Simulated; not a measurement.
Fm20+, 80 electrons, occupied as [Hg]. Calculated with a radial shooting solver on a logarithmic mesh with Libxc functionals: scalar-relativistic Kohn-Sham, PBEsol, spin-polarised, spherical densities, finite nucleus; Fermi nuclear charge, rms radius 5.89 fm (estimated from 0.836 A^(1/3) + 0.57 fm).

Radial electron density D(r) = 4 pi r^2 rho(r):

```
   r/bohr * D(r) (the largest magnitude, 202, reaches the edge; | marks zero)
0.0005009 |   *
0.0005739 |    *
0.0006627 |     *
0.0007593 |      *
0.0008699 |       *
 0.001005 |        *
 0.001151 |          *
 0.001319 |            *
 0.001523 |              *
 0.001745 |                *
 0.001999 |                   *
  0.00229 |                      *
 0.002645 |                         *
  0.00303 |                            *
 0.003472 |                              *
 0.004009 |                                 *
 0.004593 |                                    *
 0.005263 |                                      *
 0.006078 |                                       *
 0.006963 |                                        *
 0.007978 |                                       *
 0.009213 |                                      *
  0.01056 |                                     *
  0.01209 |                                   *
  0.01397 |                                  *
    0.016 |                                  *
  0.01833 |                                    *
  0.02117 |                                       *
  0.02426 |                                           *
  0.02779 |                                                *
  0.03209 |                                                    *
  0.03677 |                                                      *
  0.04212 |                                                     *
  0.04826 |                                                  *
  0.05574 |                                             *
  0.06386 |                                           *
  0.07316 |                                            *
  0.08449 |                                                *
   0.0968 |                                                    *
   0.1109 |                                                    *
   0.1281 |                                                *
   0.1467 |                                        *
   0.1681 |                                  *
   0.1942 |                                 *
   0.2224 |                                     *
   0.2548 |                                       *
   0.2943 |                                    *
   0.3372 |                            *
   0.3863 |                    *
   0.4461 |              *
   0.5111 |             *
   0.5856 |            *
   0.6763 |          *
   0.7748 |       *
   0.8877 |    *
    1.017 |  *
    1.175 |*
    1.346 |*
    1.542 *
     1.78 *
     2.04 *
    2.337 *
    2.699 *
```

D(r) has 4 maxima, at r = 0.00719, 0.0374, 0.106, 0.257 bohr, and minima at 0.0150, 0.0659, 0.184 bohr, inside which lie 1.81, 10.71, 30.09 electrons.

Cost: the run behind this took 0.31 s of wall time on one thread (processor not recorded).
